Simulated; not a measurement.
Someone meant to run CAM-B3LYP/def2-SV(P) on C2H4N3 (SMILES c1n[nH]c[nH+]1), charge +1, singlet, at a GFN2-xTB geometry.

The program was given this input:
Input:
```yaml
crystal:
  periodic: [false, false, false]
  atoms:
    - {symbol: C, position_ang: [-1.36889791, -1.64952084, -0.17251423]}
    - {symbol: N, position_ang: [1.05376169, -1.95974414, -0.28836172]}
    - {symbol: N, position_ang: [2.06066378, 0.32076185, -0.02229593]}
    - {symbol: C, position_ang: [0.28662703, 2.06050092, 0.25978944]}
    - {symbol: N, position_ang: [-1.92136279, 0.84749456, 0.17031283]}
    - {symbol: H, position_ang: [-2.72883354, -3.14485242, -0.32519959]}
    - {symbol: H, position_ang: [3.96912967, 0.53631624, -0.05357564]}
    - {symbol: H, position_ang: [0.56635134, 4.05608502, 0.51132793]}
    - {symbol: H, position_ang: [-3.66446100, 1.62698478, 0.32620978]}
basis:
  gaussian:
    orbitals: def2-SV_P_.json
hamiltonian:
  xc: cam_b3lyp
total_charge: 1
```
The basis file holds def2-SV(P) in the JSON format of the Basis Set Exchange.

What the program printed (banner, timings and long lists left out):

```
Functional definition: CAM-B3LYP
851 factors; integrals over basis functions are off by at most 3.6e-4 eV
222 factors; integrals over basis functions are off by at most 3.5e-5 eV
mean field evaluation 1: about -6476.8649 eV, gradient 1.4e2 eV
mean field evaluation 2: about -5984.1881 eV, gradient 2.9e2 eV
mean field evaluation 4: about -6290.6413 eV, gradient 2.4e2 eV
mean field evaluation 8: about -6508.5921 eV, gradient 1.1e2 eV
mean field evaluation 16: about -6547.1726 eV, gradient 8.6e-1 eV
mean field evaluation 32: about -6536.7505 eV, gradient 4.8e1 eV
mean field evaluation 64: about -6547.1949 eV, gradient 4.3e-1 eV
mean field -6547.20697153 eV, -240.6054183473 hartree, gradient 5.9e-6 eV, S^2 0.000000; 6 other end points of the search recorded, 0 dependent functions left out
reference -6547.20712358 eV, -240.6054239351 hartree; 18, 18 occupied and 60, 60 virtual orbitals, 851 factors
Total energy: -6547.20712358 eV, -240.6054239351 hartree
```

Diagnose this run.

Coordinates in bohr were typed under position_ang. The run ends without an error, but with the wrong result: -240.60542 Eh against -242.29819 Eh for the correct input (1062.2 kcal/mol). Mend: convert them to ångström.
Input:
```diff
   atoms:
-    - {symbol: C, position_ang: [-1.36889791, -1.64952084, -0.17251423]}
-    - {symbol: N, position_ang: [1.05376169, -1.95974414, -0.28836172]}
-    - {symbol: N, position_ang: [2.06066378, 0.32076185, -0.02229593]}
-    - {symbol: C, position_ang: [0.28662703, 2.06050092, 0.25978944]}
-    - {symbol: N, position_ang: [-1.92136279, 0.84749456, 0.17031283]}
-    - {symbol: H, position_ang: [-2.72883354, -3.14485242, -0.32519959]}
-    - {symbol: H, position_ang: [3.96912967, 0.53631624, -0.05357564]}
-    - {symbol: H, position_ang: [0.56635134, 4.05608502, 0.51132793]}
-    - {symbol: H, position_ang: [-3.66446100, 1.62698478, 0.32620978]}
+    - {symbol: C, position_ang: [-0.72438958, -0.87288884, -0.09129060]}
+    - {symbol: N, position_ang: [0.55762667, -1.03705194, -0.15259445]}
+    - {symbol: N, position_ang: [1.09045631, 0.16973986, -0.01179850]}
+    - {symbol: C, position_ang: [0.15167649, 1.09037013, 0.13747465]}
+    - {symbol: N, position_ang: [-1.01674140, 0.44847481, 0.09012567]}
+    - {symbol: H, position_ang: [-1.44403652, -1.66418423, -0.17208821]}
+    - {symbol: H, position_ang: [2.10037297, 0.28380633, -0.02835101]}
+    - {symbol: H, position_ang: [0.29970022, 2.14638776, 0.27058309]}
+    - {symbol: H, position_ang: [-1.93914925, 0.86096327, 0.17262278]}
 basis:
```
